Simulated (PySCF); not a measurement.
## 17O chemical shifts

Computed data (PySCF 2.14.0 with density-fitted response routines): PBE0/pcSseg-1 with gauge-including orbitals, GFN2-xTB geometry. Fast rotation and ring inversion assumed for equivalent nuclei, relativity neglected, gas phase, one conformer.

Shieldings were converted by a linear fit to measured shifts: 17O: δ = 266.70 − 0.911σ (rms 10.7 ppm, 155 shifts, 12.2 ppm with the 3 outliers that the fit left out vs liquid water, solution or neat liquid). A few per cent of atoms miss by over 2 rms, more outside the fitted compound classes.

Task: Match the shifts 584.4, 536.5, 505.1, 35.9, -20.1 ppm to `N#C[C@]1(C(F)F)CO[SiH2]C1`, `O=Cc1c2ccc-2c1[SiH3]`, `C[C@H](O)C[SiH2][SiH2]CF`, `CC#CC(F)=C=O`, `C#CC(=O)/C=C/F`.

Result: 584.4: O=Cc1c2ccc-2c1[SiH3] (aldehyde oxygen); 536.5: C#CC(=O)/C=C/F (ketone oxygen); 505.1: CC#CC(F)=C=O (carbonyl oxygen); 35.9: C[C@H](O)C[SiH2][SiH2]CF (alcohol oxygen); -20.1: N#C[C@]1(C(F)F)CO[SiH2]C1 (oxygen bonded to C, Si, in a 5-membered ring).

Cost: 5 timed runs behind this (PBE0/pcSseg-1 NMR shielding; inputs of 10 to 21 atoms) took 9.3 to 77 s of wall time each (median 39 s), on one thread of various Arm Neoverse processors (where recorded). Some hosts were shared with other jobs, which can slow a run.
